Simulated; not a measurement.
Stretching the Al1–Cl4 bond in AlClFH (SMILES [F][AlH][Cl]) (multiplicity 1 held, fragments rigid). Energies count from the point at 2.087 Å.
Geometry at that point (charge 0, multiplicity 1):
```csv
atom,x (Å),y (Å),z (Å)
Al,-0.5612,0.1772,-0.4707
H,-1.7558,-0.3699,-1.3032
F,-0.2159,1.7862,-0.4960
Cl,0.6468,-1.0594,0.6992
```

R- and RO- levels are restricted; in cc, def2 and unpolarised 6-31G sets they are followed outwards from rest. U- levels take the lowest unrestricted solution at each point, which mixes spins at long bonds. Active spaces are followed from a long bond inwards. Of the coupled-cluster curves, these end over 12 kcal/mol above U-CCSD(T), on another limit or by the restricted method's failure: R-CCSD/cc-pV(D+d)Z. Levels need not reach the same state.

Cores are frozen in the correlated methods.

Programs: an electronic-structure code (Gaussian orbitals).

Energies in kJ/mol.

```
R (Å)  U-MP2/cc-pV(D+d)Z  U-SCS-MP2/cc-pV(D+d)Z  R-CCSD/cc-pV(D+d)Z  R-CCSD(T)/cc-pV(D+d)Z  SC-NEVPT2 on CASSCF(6,4)/cc-pV(D+d)Z  FIC-MRCISD+Q on CASSCF(6,4)/cc-pV(D+d)Z
-----  -----------------  ---------------------  ------------------  ---------------------  ------------------------------------  ---------------------------------------
1.670                292                    293                 292                    293                                   288                                      291
1.879                 54                     54                  54                     54                                    51                                       54
2.087                  0                      0                   0                      0                                     0                                        0
2.296                 26                     25                  26                     25                                    27                                       25
2.505                 84                     83                  83                     82                                    77                                       82
2.818                187                    184                 184                    182                                   174                                      182
3.131                292                    289                 279                    274                                   267                                      273
3.653                439                    432                 400                    387                                   385                                      386
4.175                473                    465                 477                    436                                   448                                      443
4.801                482                    473                 521                    385                                   471                                      463
5.636                484                    475                 539                    241                                   473                                      468
6.679                485                    476                 544                    174                                   470                                      468
```

Doubts at one or more of the structures used: a spin-contaminated determinant (U-MP2/cc-pV(D+d)Z, U-SCS-MP2/cc-pV(D+d)Z); a restricted determinant that unrestricted orbitals would lower (R-CCSD/cc-pV(D+d)Z, R-CCSD(T)/cc-pV(D+d)Z); T1 above 0.05 (R-CCSD/cc-pV(D+d)Z, R-CCSD(T)/cc-pV(D+d)Z); other coupled-cluster roots lie near (R-CCSD/cc-pV(D+d)Z, R-CCSD(T)/cc-pV(D+d)Z); active orbitals that take no part (SC-NEVPT2 on CASSCF(6,4)/cc-pV(D+d)Z, FIC-MRCISD+Q on CASSCF(6,4)/cc-pV(D+d)Z).

The program is a quantum-chemistry and plane-wave code.
